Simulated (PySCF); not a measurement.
An unknown is described by computed data only.

Formula: C7H9NSe.

| Quantity | Value |
| --- | --- |
| Triplet | lowest triplet excitation (Tamm–Dancoff): 3.12 eV [TDA PBE0/def2-SVPD] |
| 1H NMR | chemical shifts (computed TMS as zero) by class: 8.89 (1 H), 6.69 (1 H), 6.03 (1 H), 5.61 (1 H), 2.86 (2 H), 1.17 (3 H) ppm [GIAO PBE0/pcSseg-1] |
| 13C NMR | chemical shifts (computed TMS as zero) by class: 182.8 (1 C), 163.6 (1 C), 136.9 (1 C), 134.8 (1 C), 120.1 (1 C), 23.7 (1 C), 19.4 (1 C) ppm [GIAO PBE0/pcSseg-1] |
| NMR, other nuclei | isotropic shieldings of nuclei other than C and H, by class: -109 (1 N), 683 (1 Se) ppm [GIAO PBE0/pcSseg-1] |
| Polarisability | 119.0 au [PBE0/def2-SVPD] |
| Valence photoelectron | vertical ionisation energy: 8.25 eV [ΔSCF PBE0/def2-SVPD] |
| Rotational structure | rotational constants A, B, C: 1.596, 0.983, 0.640 GHz [PBE0-D3(BJ)/def2-SVP] |
| UV, first state | lowest singlet excitation: 4.66 eV (266 nm, f = 0.184) [TDDFT PBE0/def2-SVPD] |
| UV, strongest line | among the 10 lowest singlet transitions: S10 at 6.26 eV (198 nm, f = 0.211) [TDDFT PBE0/def2-SVPD] |

Gas-phase values; electronic properties from PySCF, density fitting. Levels stand in brackets. The structure is a single PBE0-D3(BJ)/def2-SVP conformer in the gas phase; no vibrational or solvent corrections. Relativistic effects, spin–orbit coupling among them, are left out although an element past zinc is present. Each NMR value is the plain mean over a class of atoms that symmetry, rotation or inversion makes alike.

Question: Propose a structure and show how it fits.

Answer: Numbering: `[CH2:1]=[CH:2][c:3]1[cH:4][n:5][se:6][c:7]1[CH2:8][CH3:9]`. 7 carbons fall into 7 classes; from least to most shielded: substituted aromatic carbon [C7] (182.8 ppm), aromatic CH next to a ring nitrogen [C4] (163.6 ppm), substituted aromatic carbon [C3] (136.9 ppm), alkene CH carbon [C2] (134.8 ppm), terminal =CH2 carbon [C1] (120.1 ppm), benzylic-type carbon [C8] (23.7 ppm), methyl carbon [C9] (19.4 ppm). Hydrogen classes from least to most shielded: 1 H on an aromatic CH next to a ring nitrogen, C4 (8.89 ppm), 1 H on an alkene CH carbon, C2 (6.69 ppm), 1 H on a terminal =CH2 carbon, C1 (6.03 ppm), 1 H on a terminal =CH2 carbon, C1 (5.61 ppm), 2 H on a benzylic-type carbon, C8 (2.86 ppm), 3 H on a methyl carbon, C9 (1.17 ppm). The other shieldings belong to: -109 ppm, pyridine-type nitrogen [N5]; 683 ppm, selenium bonded to C and N [Se6]. S1 is mainly HOMO→LUMO (weight 0.78); the largest Löwdin shares of the orbital it empties are 0.23 on the selenium bonded to C and N, 0.19 on the terminal =CH2 carbon, 0.16 on a substituted aromatic carbon and 0.12 on the alkene CH carbon, of the orbital it fills 0.25 on a substituted aromatic carbon, 0.18 on the selenium bonded to C and N, 0.12 on the terminal =CH2 carbon and 0.10 on a substituted aromatic carbon. The optimised geometry has point group C1 and is an asymmetric top. Structure: `C=Cc1cn[se]c1CC`. Computed isomers that give other values at the same levels: `C=C([Se]C)n1cccc1` (rotational constant A: 2.982 GHz; this holds for the one conformer computed); `C/C=C(/C)c1c[se]cn1` (rotational constant A: 2.572 GHz; this holds for the one conformer computed). The assignments are read from this structure; whether some other isomer fits the data as well wasn't checked. NMR values of atoms bound to Se lack the spin–orbit term that these neighbours bring.

The values belong to the conformer `[CH2:1]=[CH:2][c:3]1[cH:4][n:5][se:6][c:7]1[CH2:8][CH3:9]`: C1–C2–C3–C4 -11°, Se6–C7–C8–C9 97°.

Wall-clock times with 18 atoms in the input: PBE0/pcSseg-1 NMR shielding, 49 s; PBE0-D3(BJ)/def2-SVP geometry optimisation (3 runs), 2 to 10 min each; TDDFT PBE0/def2-SVPD, 6.7 min. They ran on one thread of Arm Neoverse V1 (where recorded). This isn't a like-for-like benchmark. Some hosts were shared with other jobs, which can slow a run.
